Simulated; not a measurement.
Results of a calculation; reference values are marked as such.
Eu LX, 4 electrons, occupied as [He] 2s2 (the NIST ground configuration). Code: a radial shooting solver on a logarithmic mesh with Libxc functionals. Model: scalar-relativistic Kohn-Sham, LDA (Slater exchange, Perdew-Wang correlation), spin-unpolarised, spherical densities, point nucleus.

Normalised radial functions P(r) = r R(r), r in bohr:

r              1s       2s
0.0008769  1.1619   0.4304
0.00116    1.4636   0.5413
0.001547   1.8447   0.6805
0.002048   2.2922   0.8426
0.002731   2.8357   1.0369
0.003613   3.4400   1.2479
0.004781   4.0992   1.4687
0.006377   4.7892   1.6805
0.008437   5.3964   1.8291
0.01125    5.8415   1.8559
0.01489    5.9653   1.6738
0.01986    5.6459   1.1764
0.02628    4.8491   0.3306
0.03477    3.6614  -0.8378
0.04637    2.2953  -2.1641
0.06135    1.1591  -3.1835
0.08183    0.4196  -3.4987
0.1083     0.1043  -2.9175
0.1444     0.0143  -1.7569
0.1911     0.0010  -0.7300
0.2528     0.0000  -0.1864

1s: eigenvalue -54810 eV, 0 radial nodes, <r> = 0.0222 bohr, 90 % of the charge inside 0.0402 bohr. 2s: eigenvalue -13377.8 eV, 1 radial node at r = 0.0286 bohr, <r> = 0.0906 bohr, 90 % of the charge inside 0.139 bohr.

Run time: the calculation behind this took 0.03 s on one thread (processor not recorded).
